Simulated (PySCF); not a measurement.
Method: PBE-D3(BJ)/def2-TZVP // B3LYP-D3(BJ)/def2-SVP run with PySCF. Gas-phase values, no solvent. One relaxed conformer stands for a flexible species; it need not be the lowest. Excitations are Tamm–Dancoff values on a coarser integration grid. The basis has no diffuse functions, so Rydberg states are missing or too high.

Reference species (SMILES): `O=CC1=C(C(F)(F)F)C=C[SiH2]1` (O–C–C–Si torsion 0°) (neutral, multiplicity 1).

```json
{
  "T1 excitation (TDA)": "2.03 eV",
  "S1 oscillator strength": "0.000",
  "S1–T1 gap (TDA)": "0.32 eV",
  "HOMO–LUMO gap": "2.22 eV"
}
```

Changed species: `O=CC1=C(C(F)(F)F)[SiH2]C=C1` (O–C–C–C torsion 180°).

Q: Predict the effect on the T1 excitation (TDA), S1 oscillator strength, S1–T1 gap (TDA) and HOMO–LUMO gap.

A: the T1 excitation (TDA) increases by 0.09 eV, to 2.12 eV; the S1 oscillator strength stays essentially unchanged; the S1–T1 gap (TDA) goes up by 0.04 eV, to 0.36 eV; the HOMO–LUMO gap rises by 0.12 eV, to 2.34 eV.
